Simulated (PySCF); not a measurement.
Members of one series of related molecules.

All values: PBE0/def2-SVPD (PySCF) at GFN2-xTB geometries, gas phase, one conformer each. Core orbitals are frozen in the response; Δα² is half the sum of the squared differences of the principal polarisabilities.

Question: Rank by mean static polarisability, lowest first.
A. `C([SiH2]S[SiH3])C`
B. `CC[Si@@H](F)S[SiH3]`
C. `CC[Si@@H](CF)S[SiH3]`
D. `CC[Si@@H](P)S[SiH3]`

Answer: B (14.63 Å³), A (15.06 Å³), C (16.63 Å³), D (18.68 Å³).

All values together:

| SMILES | change | formula | μ (D) | HOMO (eV) | LUMO (eV) | α (Å³) | Δα (Å³) | electrons | α per electron (Å³) |
| --- | --- | --- | --- | --- | --- | --- | --- | --- | --- |
| CC[SiH2]S[SiH3] | parent | C2H10SSi2 | 1.22 | -7.15 | -0.09 | 15.06 | 6.81 | 66 | 0.228 |
| CC[Si@@H](P)S[SiH3] | H on Si replaced by PH2 | C2H11PSSi2 | 1.33 | -7.06 | -0.22 | 18.68 | 3.35 | 82 | 0.228 |
| CC[Si@@H](F)S[SiH3] | H on Si replaced by F | C2H9FSSi2 | 1.00 | -7.48 | -0.13 | 14.63 | 6.52 | 74 | 0.198 |
| CC[Si@@H](O)S[SiH3] | H on Si replaced by OH | C2H10OSSi2 | 0.85 | -7.17 | -0.15 | 15.16 | 4.67 | 74 | 0.205 |
| CC[Si@@H](CF)S[SiH3] | H on Si replaced by CH2F | C3H11FSSi2 | 1.77 | -7.17 | -0.05 | 16.63 | 5.64 | 82 | 0.203 |

Conformers: `[CH3:1][CH2:2][SiH2:3][S:4][SiH3:5]` with C1–C2–Si3–S4 180°, C2–Si3–S4–Si5 180°; `[CH3:1][CH2:2][Si@@H:3]([PH2:4])[S:5][SiH3:6]` with C1–C2–Si3–P4 -172°, C2–Si3–P4–H -178° and -85°, C2–Si3–S5–Si6 -62°; `[CH3:1][CH2:2][Si@@H:3]([F:4])[S:5][SiH3:6]` with C1–C2–Si3–F4 64°, C2–Si3–S5–Si6 -164°; `[CH3:1][CH2:2][Si@@H:3]([OH:4])[S:5][SiH3:6]` with C1–C2–Si3–O4 58°, C2–Si3–O4–H 147°, C2–Si3–S5–Si6 51°; `[CH3:1][CH2:2][Si@@H:3]([CH2:4][F:5])[S:6][SiH3:7]` with C1–C2–Si3–C4 -179°, C2–Si3–C4–F5 -175°, C2–Si3–S6–Si7 -165°.

Question: Give the shifts from the parent, `CC[SiH2]S[SiH3]`.

Answer: 
```csv
SMILES,change in μ (D),change in HOMO (eV),change in LUMO (eV),change in mean α (Å³)
CC[Si@@H](P)S[SiH3],+0.11,+0.09,-0.13,+3.62
CC[Si@@H](F)S[SiH3],-0.22,-0.33,-0.04,-0.43
CC[Si@@H](O)S[SiH3],-0.37,-0.02,-0.06,+0.10
CC[Si@@H](CF)S[SiH3],+0.55,-0.02,+0.04,+1.57
```

Cost: 5 timed runs behind this (TDDFT PBE0/def2-SVPD; inputs of 15 to 18 atoms) took 60 s to 3.1 min of wall time each (median 86 s), on one thread of Intel Xeon at 2.5 GHz. The hosts were shared with other jobs.
